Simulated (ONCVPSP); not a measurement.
**thorium ONCV: all-electron and pseudo phase curves**

```json
{
  "Element": "thorium",
  "Generator": "ONCVPSP 4.0.1",
  "Type": "optimised norm-conserving Vanderbilt (ONCV)",
  "Functional": "PBE",
  "Relativity": "fully relativistic",
  "Frozen core": "[Xe] 4f14 5d10",
  "Valence charge": "12",
  "Reference configuration": "6s2 6p6 6d2 7s1 (charge +1)",
  "Partial waves": "6s+7s: rc 2.60 bohr, ncon 3, nbas 8, qcut 5.2 1/bohr, 2 projectors; 6p: rc 3.00 bohr, ncon 4, nbas 8, qcut 4.4 1/bohr, 2 projectors, debl 3.5 Ha; 6d: rc 3.00 bohr, ncon 4, nbas 7, qcut 3.3 1/bohr, 1 projector; f scattering state at 0.46 Ha: rc 2.40 bohr, ncon 3, nbas 6, qcut 4.8 1/bohr, 2 projectors, debl 3.7 Ha",
  "Local potential": "polynomial inside 1.55 bohr (lpopt 5, dvloc0 4 Ha)",
  "Core correction": "Teter function, fcfact 2, rcfact 1.1"
}
```

Open shells are filled in proportion to 2j + 1.

In the f channel the program set the typed energies aside and used -0.344, 3.356 Ha (j = l + 1/2; the other j can differ).

The phase is arctan(r·R′/R) of the radial function R(r), unwrapped; energies in Ha, scanned from -3 to 5 Ha. A pole is an energy at which the radial function vanishes at the test radius. The pseudo phase is shifted by a multiple of π to meet the all-electron one at the reference energy, and phase errors are pseudo minus all-electron; the curves can meet again beyond the range given. Levels narrower than the energy grid can be missing from the lists of poles.

**Question.** For each channel, where are the poles, and over which energies does the pseudopotential scatter like the atom?

**Answer.**

| channel | radius (bohr) | reference energy (Ha) | poles, all-electron | poles, pseudo | unbroken range about the reference energy with phases within 0.05 rad | phase error 1 Ha above the reference energy (rad) |
| --- | --- | --- | --- | --- | --- | --- |
| s | 2.64 | -0.35 | -1.77, 2.18 | -1.77, 1.45, 2.35 | below 1.4 | -0.006 |
| p3/2 | 3.05 | -1.00 | -0.85, 2.05 | -0.85, 2.04, 4.13 | below 0.1 | -0.027 |
| p1/2 | 3.05 | -1.29 | -1.21, 1.60 | -1.21, 1.58, 4.45 | below -0.2 | -0.029 |
| d5/2 | 3.05 | -0.31 | 0.22, 3.28 | 0.20, 2.03, 4.95 | below 0.6 | -0.068 |
| d3/2 | 3.05 | -0.33 | 0.15, 3.16 | 0.14, 2.09, 4.95 | below 0.6 | -0.062 |
| f7/2 | 2.44 | -0.34 | -0.12, 3.21 | -0.12, 3.21 | below 0.4 | +0.126 |
| f5/2 | 2.44 | -0.34 | -0.16, 3.16 | -0.15, 3.16 | below 0.3 | +0.150 |

Note: no bound ghost flagged; GHOST(+) flagged for s at 43.9 eV.

Phases in the f7/2 channel:

| E (Ha) | all-electron | pseudo |
| --- | --- | --- |
| -2.98 | 1.364 | 1.364 |
| -2.76 | 1.353 | 1.354 |
| -2.54 | 1.341 | 1.342 |
| -2.32 | 1.326 | 1.328 |
| -2.10 | 1.308 | 1.311 |
| -1.88 | 1.286 | 1.290 |
| -1.66 | 1.258 | 1.262 |
| -1.44 | 1.218 | 1.225 |
| -1.22 | 1.159 | 1.168 |
| -1.00 | 1.056 | 1.070 |
| -0.78 | 0.820 | 0.844 |
| -0.56 | -0.044 | -0.011 |
| -0.34 | -1.228 | -1.229 |
| -0.12 | -1.574 | -1.566 |
| 0.10 | -1.739 | -1.717 |
| 0.32 | -1.876 | -1.833 |
| 0.54 | -2.047 | -1.962 |
| 0.76 | -2.338 | -2.154 |
| 0.98 | -2.921 | -2.519 |
| 1.20 | -3.678 | -3.214 |
| 1.42 | -4.119 | -3.886 |
| 1.64 | -4.332 | -4.226 |
| 1.86 | -4.451 | -4.397 |
| 2.08 | -4.527 | -4.497 |
| 2.30 | -4.581 | -4.564 |
| 2.52 | -4.622 | -4.612 |
| 2.74 | -4.655 | -4.650 |
| 2.96 | -4.683 | -4.682 |
| 3.18 | -4.709 | -4.709 |
| 3.40 | -4.734 | -4.734 |
| 3.62 | -4.759 | -4.758 |
| 3.84 | -4.785 | -4.781 |
| 4.06 | -4.814 | -4.805 |
| 4.28 | -4.849 | -4.831 |
| 4.50 | -4.895 | -4.860 |
| 4.72 | -4.962 | -4.894 |
| 4.94 | -5.070 | -4.936 |

Run time: the ONCVPSP run behind this took 8.2 s (wall time) on one thread (processor not recorded).
